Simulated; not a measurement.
AlFGeH$_{2}$O, SMILES `[F][GeH]1[O][AlH]1`. Charge 0, multiplicity 1.

Z-matrix (Å, degrees):
```
Ge
O 1 1.859
Al 1 2.334 2 46.2
F 1 1.747 2 107.1 3 113.3
H 1 1.542 2 110.8 3 -135.5
H 3 1.572 1 168.3 2 175.7
```

Q: What are the harmonic wavenumbers in cm⁻¹ at PBE0-D4/def2-TZVP (finite differences of forces, unscaled)? (An estimate is asked.)

A: the program gave: 139, 212, 363, 406, 426, 617, 628, 679, 738, 868, 1975, 2111.

Q: Is this a minimum?

A: Yes, all 12 modes are real.

Q: Give the ideal-gas thermochemistry at 298.15 K and 1 bar (rigid rotor, harmonic oscillator; point group C1, symmetry number 1).

A: Zero-point energy 54.8 kJ/mol; H(298) − E = 71.9 kJ/mol; entropy 318.6 J/(mol·K), of which translation 170.2, rotation 109.3, vibration 39.1; G(298) − E = -23.1 kJ/mol.

Q: Rotational constants (cm⁻¹)?

A: 0.3135, 0.08346, 0.08114.

Wall-clock times of runs on this molecule (6 atoms): PBE0-D4/def2-TZVP relaxation, 53 s; PBE0-D4/def2-TZVP vibrational analysis, 2.6 min. They ran on 2 threads of Arm Neoverse N1. The hosts were shared with other jobs. The program was a development build.
